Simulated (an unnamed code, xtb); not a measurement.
One start relaxed at several levels (xtb for GFN2-xTB, else the unnamed code in def2-TZVP; the unnamed code runs unrestricted): H7Si3 (intended: SMILES [SiH3][SiH][SiH3]), torsions set: Si1-Si2-Si3-H8 = 90 deg, H4-Si1-Si2-Si3 = 120 deg.

```xyz
10

Si    -0.0171     1.6614    -1.1758
Si     0.2497    -0.5655    -0.6916
Si    -0.2822    -1.4858     1.3398
H      1.1730     2.4368    -1.5543
H     -0.5640     2.3238     0.0143
H     -0.9852     1.8669    -2.2623
H      1.5217    -1.0997    -1.2293
H     -1.6403    -1.9980     1.5320
H     -0.0702    -0.5223     2.4293
H      0.6148    -2.6176     1.5981
```
Charge 0, spin multiplicity 2.

Bonds are judged by distance (1.2 times the sum of covalent radii, 1.32 for bridging hydrogen, 1.5 where pieces are held stiffly; atoms across a flat four-ring of two O, N, S or halogen bridges, and doubly bridged s-block atoms, are not joined).

The multiplicity alone is fixed; the levels may sit in different spatial states.

| level | first stationary point | lowering from it (kcal/mol) | final structure | point group | Si–Si bonds (Å) | Si–H bonds (Å) | lowest mode (cm⁻¹) | rough cost (core-s, shared machine) |
|---|---|---|---|---|---|---|---|---|
| GFN2-xTB | minimum | 0.0 | same bonds | Cs | 2.294 | 1.468 to 1.480 | 54 | - |
| PBE | minimum | 0.0 | same bonds | Cs | 2.334 | 1.496 to 1.502 | 69 | 300 |
| B3LYP (VWN5) | minimum | 0.0 | same bonds | Cs | 2.339 | 1.483 to 1.489 | 74 | 400 |

GFN2-xTB: This xTB method has no spin polarisation; the multiplicity only sets the occupations.
PBE, B3LYP (VWN5): At the end point <S²> = 0.75.
